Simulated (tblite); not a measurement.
Compound: C4H13FN2Si2.
SMILES with atom numbers: `[CH3:1][NH:2][C:3]1([Si@@H:4]([F:5])[NH:6][SiH3:7])[CH2:8][CH2:9]1` (hydrogens: H10, H11, H12 on C1; H13 on N2; H14 on Si4; H15 on N6; H16, H17, H18 on Si7; H19, H20 on C8; H21, H22 on C9)

Computed with GFN2-xTB (tblite), gas phase: L-BFGS steps from a force-field or distance-geometry start until the largest atomic force falls under 0.01 eV/Å.

Geometry at step 3:
```
atom  x, y, z in Å
C1     -2.5611   -1.0494   -0.7533
N2     -1.8662   -0.5008    0.3936
C3     -0.8269    0.4761    0.1360
Si4     0.9094   -0.0872   -0.3392
F5      1.7711    1.2526   -0.5092
N6      1.7451   -1.1042    0.7799
Si7     3.4621   -0.7943    0.7118
C8     -1.2215    1.7239   -0.6039
C9     -1.0629    1.7737    0.8715
H10    -3.2632   -1.7957   -0.4021
H11    -1.8895   -1.4909   -1.5083
H12    -3.1348   -0.2523   -1.2085
H13    -1.5171   -1.2283    1.0040
H14     0.9283   -0.7466   -1.6571
H15     1.5594   -2.0762    0.5855
H16     3.8114    0.4549    1.3658
H17     4.1938   -1.9035    1.3095
H18     3.8248   -0.6887   -0.7105
H19    -0.4694    2.2335   -1.1821
H20    -2.2078    1.7181   -1.0253
H21    -1.9767    1.8404    1.4219
H22    -0.2186    2.2641    1.3192
```

Problem. Give the atomic forces at this geometry.

Solution. 
```tsv
atom	Fx (eV/Å)	Fy (eV/Å)	Fz (eV/Å)
C1	0.372	-0.001	0.122
N2	-0.098	0.185	-0.101
C3	0.110	-0.365	0.133
Si4	-0.657	-0.332	-0.122
F5	0.082	0.232	-0.055
N6	0.298	0.037	-0.213
Si7	0.566	-0.018	-0.159
C8	0.001	0.015	-0.028
C9	0.191	-0.082	-0.051
H10	-0.043	-0.197	0.020
H11	-0.104	0.002	0.043
H12	-0.073	0.129	-0.231
H13	0.083	-0.036	-0.063
H14	-0.049	0.257	0.031
H15	-0.163	-0.047	0.344
H16	-0.185	0.047	0.112
H17	-0.157	-0.143	0.080
H18	0.179	-0.052	0.089
H19	-0.043	-0.099	-0.240
H20	-0.192	0.326	-0.031
H21	-0.199	-0.100	0.385
H22	0.082	0.240	-0.065
```

The largest, 0.75 eV/Å, acts on Si4; the rms over all components is 0.195 eV/Å. The forces sum to zero within rounding, as they must for an isolated molecule in no field.

Problem. Give the force on Si4 in Eh/bohr and in nN.

Solution. 0.746 eV/Å ÷ 51.422 = 0.01451 Eh/bohr, and 0.746 eV/Å × 1.602 = 1.20 nN.

Problem. How far is this geometry from the end of the optimisation?

Solution. 0.506 eV above it, and 0.707 Å rms away after alignment. The bonds farthest from their final lengths, with half the difference of the two atoms' forces along the bond (positive lengthens):

```tsv
bond	now (Å)	final (Å)	force along bond (eV/Å)
Si4–H14	1.474	1.456	-0.20
Si4–F5	1.602	1.619	+0.43
C9–H21	1.069	1.080	+0.28
Si7–H16	1.453	1.462	0.00
Si7–H18	1.472	1.463	-0.17
N6–Si7	1.746	1.737	+0.13
```

The angle farthest from its final value is Si4–N6–Si7, 110.2° against 126.7°.

Of the 3 listed bonds off by 0.010 Å or more, this force points towards the final length in 3.

The cost below is that of the whole relaxation. On one thread of an Arm Neoverse N1 (shared host), this took 2.9 s.
